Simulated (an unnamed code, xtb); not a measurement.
GFN2-xTB against PBE0-D3(BJ) for hexafluoroethane (SMILES FC(F)(F)C(F)(F)F), multiplicity 1. Each level is taken at its own relaxed geometries (xtb for GFN2-xTB; the unnamed code for the rest; where no basis is named, def2-TZVP; DFT functionals carry a dispersion term only where D3 is named).

The structure compared is the lowest at PBE0-D3(BJ) among those that both levels reach and that pass the checks made (modes over 15 cm⁻¹, clear bonding, no singlet with degenerate open orbitals and, where defined, T1 under 0.022 for singlets or 0.03 for open shells and <S²> within 0.1 of the pure value). Its geometry at PBE0-D3(BJ):

```xyz
8

F      1.3793    -0.3030    -1.0282
C      0.7622    -0.0667     0.1204
F      1.2339     1.0554     0.6441
F      0.9990    -1.0686     0.9548
C     -0.7622     0.0667    -0.1204
F     -0.9989     1.0684    -0.9549
F     -1.2339    -1.0555    -0.6440
F     -1.3792     0.3031     1.0282
```
Charge 0, spin multiplicity 1.

```csv
quantity,GFN2-xTB,PBE0-D3(BJ),GFN2-xTB − PBE0-D3(BJ)
D3h saddle (mode on F atoms) above the D3d minimum (kcal/mol),1.0,3.5,-2.5
mean C–C bond (Å),1.559,1.549,+0.010
mean F–C bond (Å),1.328,1.325,+0.003
highest mode (cm⁻¹),1212,1426,-213
harmonic zero-point energy (kcal/mol),16.47,18.65,-2.18
```

Energy differences are electronic, without zero-point terms. The ab initio and DFT runs are restricted. Only some starts were tried; other isomers or loose complexes may lie lower. Modes are matched by rank, not by symmetry. 

PBE0-D3(BJ) is itself an approximate functional, so these are differences between two approximations. Differences are taken before rounding.
Bonds are judged by distance (1.2 times the sum of covalent radii, 1.32 for bridging hydrogen, 1.5 where pieces are held stiffly; atoms across a flat four-ring of two O, N, S or halogen bridges, and doubly bridged s-block atoms, are not joined).
